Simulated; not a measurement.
Harmonic frequencies (cm⁻¹) at PBE0-D4/def2-TZVP from the program: 76, 159, 285, 437, 589, 692, 724, 817, 880, 945, 1120, 1174, 1204, 1309, 1405, 1480, 1487, 1500, 1773, 3048, 3131, 3174, 3212, 3314.

Each molecule was computed in one conformer, which needn't be the lowest.

Question: Which molecule is it?
A. `C/C=C(\O)F`
B. `CC1(F)CO1`
C. `[OH][InH][NH][SiH3]`
D. `C=C(F)OC`

Answer: D.

Wall times of runs on species here: PBE0-D4/def2-TZVP vibrational analysis (4 runs), 53 s to 2.3 min each. They ran on 4 threads of various Arm Neoverse and Intel Xeon processors. Shared hosts; development build.
